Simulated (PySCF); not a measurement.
Shifts of the heteroatoms

Atoms are numbered as in `[CH3:1][C:2]#[C:3][SiH:4]([C:5]#[C:6][CH3:7])[O:8][CH3:9]`. Hydrogens are named by the atom that carries them.

Method: shieldings: GIAO PBE0/pcSseg-1, geometry from GFN2-xTB, in PySCF (rapidly exchanging positions averaged, in vacuum, non-relativistic, one computed conformer).

(1) Where does 29Si resonate?

(2) Where does 17O resonate?

Results:

(1) 
| atoms | environment | σ (ppm) | δ (ppm) |
| --- | --- | --- | --- |
| Si4 | silicon bonded to 2 C, O, H | 415.0 | -61.2 |

Shieldings were converted by a linear fit to measured shifts: 29Si (scatter 8.9 ppm rms, 25.8 ppm with the 6 outliers that the fit left out vs TMS, solution or neat liquid). Occasional misses reach two or three times the rms, and more in compound classes unlike the fitted ones.

On a 400 MHz spectrometer 29Si resonates near 79.5 MHz, so 1 ppm is 79.5 Hz.

(2) 
| atoms | environment | σ (ppm) | δ (ppm) |
| --- | --- | --- | --- |
| O8 | oxygen bonded to C, Si | 316.8 | -21.9 |

Shieldings were converted by a linear fit to measured shifts: 17O (scatter 10.7 ppm rms, 12.2 ppm with the 3 outliers that the fit left out vs liquid water, solution or neat liquid). Occasional misses reach two or three times the rms, and more in compound classes unlike the fitted ones.

On a 300 MHz spectrometer 17O resonates near 40.7 MHz, so 1 ppm is 40.7 Hz.

The PBE0/pcSseg-1 NMR shielding run behind this (19 atoms in its input) took 48 s (wall time) on one thread (processor not recorded).
